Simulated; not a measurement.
Final energies of TlCl in kcal/mol relative to the state "singlet", each level at its own relaxed geometry (unnamed code in def2-TZVP with def2 ECPs; correlated levels with the program's default frozen cores; open shells unrestricted; singlets unrestricted at r2SCANh, unrestricted at CAM-B3LYP, restricted at MP2, restricted at CCSD(T)). Multiplicity 5 is not shown (unconverged, doubtful, dissociated or too high). These are local relaxations, not a global search.

The multiplicity alone is fixed; the levels may sit in different spatial states of the open shells.

CCSD(T) started from a stationary point reached with r2SCANh/def2-TZVP with def2 ECPs; MP2 started from a stationary point reached with r2SCANh/def2-TZVP with def2 ECPs, and so inherits that basin.

The structure taken as zero, at frozen-core CCSD(T)/def2-TZVP with def2 ECPs:

```xyz
2

Tl    -0.7705    -0.6732    -0.7269
Cl     0.7705     0.6732     0.7269
```
Charge 0, spin multiplicity 1.

```tsv
state	ends at CCSD(T) as	r2SCANh	CAM-B3LYP	MP2	CCSD(T)
singlet	bonds of the start (C∞v)	0.0	0.0	0.0	0.0
triplet	bonds of the start (C∞v)	93.0	95.0	101.9	[?]
```

Task: Estimate the withheld CCSD(T) energies.

Result: 
- triplet, CCSD(T): 95.5

Frozen orbitals beyond the core potentials: 9. Spin–orbit coupling is left out, which matters for heavy atoms.
